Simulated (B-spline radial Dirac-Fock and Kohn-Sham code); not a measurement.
**The K-LL Auger spectrum of Rf⁸⁶⁺**

System: the Rf⁸⁶⁺ ion, 1s2 2s2 2p6 3s2 3p6 (predicted ground configuration).

Input file task.json (cfg lists n, l and occupation; rrms is the nuclear radius in fm):

```json
{"items": [{
  "Z": 104,
  "q": 86,
  "cfg": [[1, 0, 2], [2, 0, 2], [2, 1, 6], [3, 0, 2], [3, 1, 6]],
  "A": 267,
  "rrms": 5.9532,
  "do": ["binding", "quiet", "double"]
}]}
```

Run with: `python xray_run.py task.json out`

Method: multi-electron Dirac-Fock with separately optimised hole states, Breit and Lamb-shift corrections added in first order. Computed with an atomic code on a B-spline grid. The two-hole levels come from diagonalising the Coulomb interaction among the jj configurations; intensities are independent-particle Coulomb rates. Kinetic energies are from the vacuum level. Correlation energy is missing from these numbers. The rates lack the Breit term, which in heavy atoms raises K-L1L1 and K-L1L2. Labels follow the leading weight; the literature often keeps the label of the LS limit.

```tsv
kinetic energy (eV)	J	leading jj holes (weight)	leading LS term (weight)	intensity (%)
86460.3	0	L1L1 (1.00)	¹S0 (1.00)	19.0
87380.3	1	L1L2 (1.00)	³P1 (0.65)	29.0
87443.8	0	L1L2 (1.00)	³P0 (1.00)	6.1
88164.0	0	L2L2 (1.00)	³P0 (0.66)	2.2
94599.9	1	L1L3 (1.00)	¹P1 (0.65)	8.9
94731.5	2	L1L3 (1.00)	³P2 (1.00)	3.2
95513.6	2	L2L3 (1.00)	¹D2 (0.67)	24.9
95549.7	1	L2L3 (1.00)	³P1 (1.00)	0.3
102723.4	0	L3L3 (1.00)	¹S0 (0.66)	0.5
102800.8	2	L3L3 (1.00)	³P2 (0.67)	6.0
```

The strongest line, by its leading LS label ³P1, lies at 87380.3 eV. The mean weight of the leading component is 1.00 in jj and 0.80 in LS coupling, so jj labels describe these levels better.
